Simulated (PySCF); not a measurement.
**Calculated NMR parameters of CO[SiH](OC)C1CCC1**

* Formula: C6H14O2Si
* SMILES: CO[SiH](OC)C1CCC1
* Point group of the computed structure: C1
* Degrees of unsaturation: 1
* Carbon signals: 4
* Proton signals: 7

Mapped SMILES: `[CH3:1][O:2][SiH:3]([O:4][CH3:5])[CH:6]1[CH2:7][CH2:8][CH2:9]1`; H(Xn) means a hydrogen on atom n. Ha(C7), Ha(C8), Ha(C9) are cis to Si3 on the ring; Hb(C7), Hb(C8), Hb(C9) are trans to Si3 on the ring.

Method: GIAO CAM-B3LYP/pcSseg-1 shieldings, geometry from PBE0-D3(BJ)/def2-SVP, in PySCF 2.14.0 with density-fitted response routines (equivalent nuclei averaged, isolated molecule, single conformer, non-relativistic).

Chemical shifts δ = σref − σ; ¹H (31.33 ppm) and ¹³C (182.45 ppm) and ²⁹Si (343.41 ppm) vs TMS; ¹⁷O (338.55 ppm) against H2O, all at this level.

| carbon | δC, type | δH (multiplicity) | HMBC from (2–3 bonds) | span of the C tensor (ppm) |
| --- | --- | --- | --- | --- |
| C1/C5 | 51.1, CH3 | 3.61 (s) | H(Si3) | 79 |
| C6 | 21.5, CH | 1.50 (m) | H(Si3), Ha(C7)/Ha(C9), Hb(C8), Ha(C8), Hb(C7)/Hb(C9) | 34 |
| C7/C9 | 22.5, CH2 | Ha(C7) 2.16 (m); Hb(C7) 1.57 (m) | H(Si3), Ha(C7)/Ha(C9), Hb(C8), Ha(C8), Hb(C7)/Hb(C9), H(C6) | 32 |
| C8 | 24.8, CH2 | Ha(C8) 1.75 (m); Hb(C8) 2.09 (m) | Ha(C7)/Ha(C9), Hb(C7)/Hb(C9), H(C6) | 28 |

Other nuclei:
```csv
atoms,nucleus,environment,δ (ppm),σ (ppm)
H(Si3),¹H,"hydrogen on a silicon bonded to C, 2 O",4.50,26.83
Si3,²⁹Si,"silicon bonded to C, 2 O, H",-16.3,359.8
O2/O4,¹⁷O,"oxygen bonded to C, Si",20.3,318.3
```

Carbon types of the structure: 1 × CH, 3 × CH2, 2 × CH3, leaving 1 H on heteroatoms. δC 51.1: methyl carbon bonded to O; pulled downfield by the heteroatom. δC 24.8, 22.5: sp3 CH2 in a ring; a saturated carbon with 2 carbon neighbours and no heteroatom attached. δC 21.5: sp3 CH bonded to Si. δH 4.50: hydrogen on a silicon bonded to C, 2 O. δH 3.61: hydrogen on a methyl carbon bonded to O; its carbon carries O, an electronegative neighbour.

Shifts are as computed, not scaled to solution data. Of 1313 compounds with measured shifts, 239 miss one by over three times the rms of a fit or turn the order of signals round; such compounds aren't used in these exercises. Experimental scales use liquid or dissolved standards, which lie at an offset from isolated H2O (liquid H2O: subtract about 36 ppm). Multiplicities follow the n + 1 count of equivalent neighbours, as no J values were calculated; m marks all less simple cases, F and P coupling included.

Time and hardware: the CAM-B3LYP/pcSseg-1 NMR shielding run behind this (23 atoms in its input) needed 76 s on one thread of Arm Neoverse V1, with a peak memory of 1.3 GiB. The host was shared with other jobs.
